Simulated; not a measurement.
CH$_{4}$Cl$_{2}$NV (`[CH3][V](=[NH])([Cl])[Cl]`). Charge 0, multiplicity 1.

```tsv
atom	x (Å)	y (Å)	z (Å)
C1	-0.939	0.768	-0.364
V2	0.248	-0.666	0.347
N3	1.690	-0.105	-0.037
Cl4	-0.008	-0.708	2.483
Cl5	-0.188	-2.462	-0.755
H6	-0.702	1.710	0.132
H7	-1.959	0.445	-0.133
H8	-0.789	0.858	-1.440
H9	2.647	0.160	-0.234
```

Task: What are the harmonic wavenumbers in cm⁻¹ at PBE0-D4/def2-TZVP (finite differences of forces, unscaled)? (An estimate is asked.)

Result: Computed: 112, 150, 160, 163, 213, 236, 417, 450, 493, 512, 567, 580, 715, 1105, 1160, 1403, 1411, 3039, 3150, 3164, 3609.

Task: Is this a minimum?

Result: Yes, all 21 modes are real.

Task: Give the ideal-gas thermochemistry at 298.15 K and 1 bar (rigid rotor, harmonic oscillator; point group Cs, symmetry number 1).

Result: Zero-point energy 136.4 kJ/mol; H(298) − E = 159.9 kJ/mol; entropy 370.5 J/(mol·K), of which translation 171.5, rotation 118.5, vibration 80.5; G(298) − E = 49.5 kJ/mol.

Task: And at 400, 500, 600, 800 and 1000 K?

Result: 
```csv
T (K),H − E (kJ/mol),S (J/mol/K),G − E (kJ/mol)
400,172.7,407.2,9.8
500,186.5,437.9,-32.5
600,201.1,464.6,-77.6
800,232.4,509.5,-175.2
1000,265.7,546.6,-280.9
```

Wall times of runs on this molecule (9 atoms): PBE0-D4/def2-TZVP relaxation, 44 s; PBE0-D4/def2-TZVP vibrational analysis, 2.6 min. They ran on 4 threads of Arm Neoverse V2. The hosts were shared, so the times are rough. The program was a development build.
